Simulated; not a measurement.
Values are calculated unless marked as measured or tabulated.
Task: All-electron atom: Ds in [Rn] 5f14 6d9 7s1 (a chosen configuration; the ground configuration is not known). Code: a radial shooting solver on a logarithmic mesh with Libxc functionals. Model: scalar-relativistic Kohn-Sham, Wu-Cohen GGA, spin-unpolarised, spherical densities, point nucleus. Some entries of the table are withheld. Estimate them.

orbital  occ.  eigenvalue (eV)  <1/r> (bohr^-1)
1s          2              (1)            182.8
2s          2        -37171.48            42.97
2p          6        -28082.13            30.60
3s          2        -9899.054            15.30
3p          6        -7472.982            11.96
3d         10        -5984.202            10.80
4s          2        -2791.407            6.672
4p          6        -2008.079            5.423
4d         10              (2)            4.857
4f         14        -907.0191            4.502
5s          2        -705.4009            3.144
5p          6        -446.9124            2.567
5d         10        -242.6690            2.186
6s          2        -119.4469            1.406
5f         14         -55.5684            1.729
6p          6         -52.6551            1.067
7s          1          -8.1564           0.4837
6d          9          -5.7101           0.6731

Result: 
(1) 1s eigenvalue (eV): -184218.2
(2) 4d eigenvalue (eV): -1441.367

The calculation behind this took 0.26 s (wall time) on one thread of AMD EPYC 7R43. The host was shared, so the time is rough.
